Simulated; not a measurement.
Cu(C2H4)(vinyl) (C₄H₇Cu). The state is a singlet with charge 0. Geometry r2SCAN-D4/def2-SVP.

```xyz
12

Cu   -0.248    0.166    0.084
C    -0.488   -0.266    2.074
C     0.261    0.879    1.939
H    -1.570   -0.222    2.244
H    -0.013   -1.245    2.209
H     1.357    0.850    1.960
H    -0.200    1.872    1.995
C    -0.361    0.012   -1.801
C     0.549   -0.643   -2.554
H    -1.189    0.461   -2.379
H     1.428   -1.140   -2.120
H     0.474   -0.723   -3.651
```

The 6-31G sets use Cartesian d functions. B3LYP takes the VWN-RPA correlation.

(1) Estimate the orbital energies around the gap (eV) with PBE-D4/def2-SVP, PBE-D4/def2-TZVP, r2SCAN-D4/def2-TZVPD, B3LYP-D4/6-31G, PBE0-D4/def2-TZVP.

## Answers

(1) 
```json
{"orbital": "HOMO−9", "PBE-D4/def2-SVP": "-9.46", "PBE-D4/def2-TZVP": "-9.51", "r2SCAN-D4/def2-TZVPD": "-9.88", "B3LYP-D4/6-31G": "-10.65", "PBE0-D4/def2-TZVP": "-11.13"}
{"orbital": "HOMO−8", "PBE-D4/def2-SVP": "-9.04", "PBE-D4/def2-TZVP": "-9.14", "r2SCAN-D4/def2-TZVPD": "-9.43", "B3LYP-D4/6-31G": "-10.05", "PBE0-D4/def2-TZVP": "-10.56"}
{"orbital": "HOMO−7", "PBE-D4/def2-SVP": "-8.32", "PBE-D4/def2-TZVP": "-8.48", "r2SCAN-D4/def2-TZVPD": "-8.80", "B3LYP-D4/6-31G": "-9.48", "PBE0-D4/def2-TZVP": "-9.87"}
{"orbital": "HOMO−6", "PBE-D4/def2-SVP": "-7.10", "PBE-D4/def2-TZVP": "-7.21", "r2SCAN-D4/def2-TZVPD": "-7.33", "B3LYP-D4/6-31G": "-7.58", "PBE0-D4/def2-TZVP": "-8.74"}
{"orbital": "HOMO−5", "PBE-D4/def2-SVP": "-6.67", "PBE-D4/def2-TZVP": "-6.80", "r2SCAN-D4/def2-TZVPD": "-6.99", "B3LYP-D4/6-31G": "-7.52", "PBE0-D4/def2-TZVP": "-8.48"}
{"orbital": "HOMO−4", "PBE-D4/def2-SVP": "-6.12", "PBE-D4/def2-TZVP": "-6.27", "r2SCAN-D4/def2-TZVPD": "-6.43", "B3LYP-D4/6-31G": "-6.91", "PBE0-D4/def2-TZVP": "-8.33"}
{"orbital": "HOMO−3", "PBE-D4/def2-SVP": "-6.02", "PBE-D4/def2-TZVP": "-6.25", "r2SCAN-D4/def2-TZVPD": "-6.43", "B3LYP-D4/6-31G": "-6.65", "PBE0-D4/def2-TZVP": "-8.26"}
{"orbital": "HOMO−2", "PBE-D4/def2-SVP": "-6.01", "PBE-D4/def2-TZVP": "-6.25", "r2SCAN-D4/def2-TZVPD": "-6.41", "B3LYP-D4/6-31G": "-6.62", "PBE0-D4/def2-TZVP": "-8.14"}
{"orbital": "HOMO−1", "PBE-D4/def2-SVP": "-5.46", "PBE-D4/def2-TZVP": "-5.66", "r2SCAN-D4/def2-TZVPD": "-5.81", "B3LYP-D4/6-31G": "-6.16", "PBE0-D4/def2-TZVP": "-6.57"}
{"orbital": "HOMO", "PBE-D4/def2-SVP": "-4.94", "PBE-D4/def2-TZVP": "-5.13", "r2SCAN-D4/def2-TZVPD": "-5.25", "B3LYP-D4/6-31G": "-5.76", "PBE0-D4/def2-TZVP": "-6.21"}
{"orbital": "LUMO", "PBE-D4/def2-SVP": "-2.49", "PBE-D4/def2-TZVP": "-2.65", "r2SCAN-D4/def2-TZVPD": "-2.55", "B3LYP-D4/6-31G": "-1.56", "PBE0-D4/def2-TZVP": "-1.76"}
{"orbital": "LUMO+1", "PBE-D4/def2-SVP": "-0.03", "PBE-D4/def2-TZVP": "-0.25", "r2SCAN-D4/def2-TZVPD": "0.08", "B3LYP-D4/6-31G": "0.47", "PBE0-D4/def2-TZVP": "0.39"}
{"orbital": "LUMO+2", "PBE-D4/def2-SVP": "0.21", "PBE-D4/def2-TZVP": "-0.11", "r2SCAN-D4/def2-TZVPD": "0.10", "B3LYP-D4/6-31G": "0.90", "PBE0-D4/def2-TZVP": "1.08"}
{"orbital": "LUMO+3", "PBE-D4/def2-SVP": "1.30", "PBE-D4/def2-TZVP": "0.74", "r2SCAN-D4/def2-TZVPD": "0.18", "B3LYP-D4/6-31G": "1.11", "PBE0-D4/def2-TZVP": "1.65"}
{"orbital": "LUMO+4", "PBE-D4/def2-SVP": "1.65", "PBE-D4/def2-TZVP": "1.19", "r2SCAN-D4/def2-TZVPD": "0.85", "B3LYP-D4/6-31G": "1.83", "PBE0-D4/def2-TZVP": "1.97"}
{"orbital": "LUMO+5", "PBE-D4/def2-SVP": "1.82", "PBE-D4/def2-TZVP": "1.27", "r2SCAN-D4/def2-TZVPD": "1.24", "B3LYP-D4/6-31G": "2.36", "PBE0-D4/def2-TZVP": "2.12"}
```

Wall times with 12 atoms in the input: B3LYP-D4/6-31G single point, 1.6 s; PBE-D4/def2-SVP single point, 1.7 s; PBE-D4/def2-TZVP single point, 2.7 s; PBE0-D4/def2-TZVP single point, 4.3 s; r2SCAN-D4/def2-TZVPD single point, 7 s. They ran on 2 threads of AMD EPYC 7R13. Launch command: `dft run in.yaml --threads 2 --pin off --events-out ev --progress --plain --max-ram 32768MiB --backend cpu`. The times give a sense of scale, and aren't a controlled comparison. The hosts were shared with other jobs. The program was a development build.
